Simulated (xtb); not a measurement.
Species: HFGe, SMILES `[F][GeH]` (charge 0, multiplicity 3).

### Question
Give a relaxed geometry from GFN2-xTB (xtb).

### Answer
The relaxed geometry of the triplet (the ground state of HGeF is a singlet); the atoms follow the SMILES, hydrogen last.
Cartesian coordinates (Å) in one orientation:
```xyz
3

F      1.360    -0.346     0.000
Ge    -0.112     0.762     0.000
H     -1.248    -0.416     0.000
```
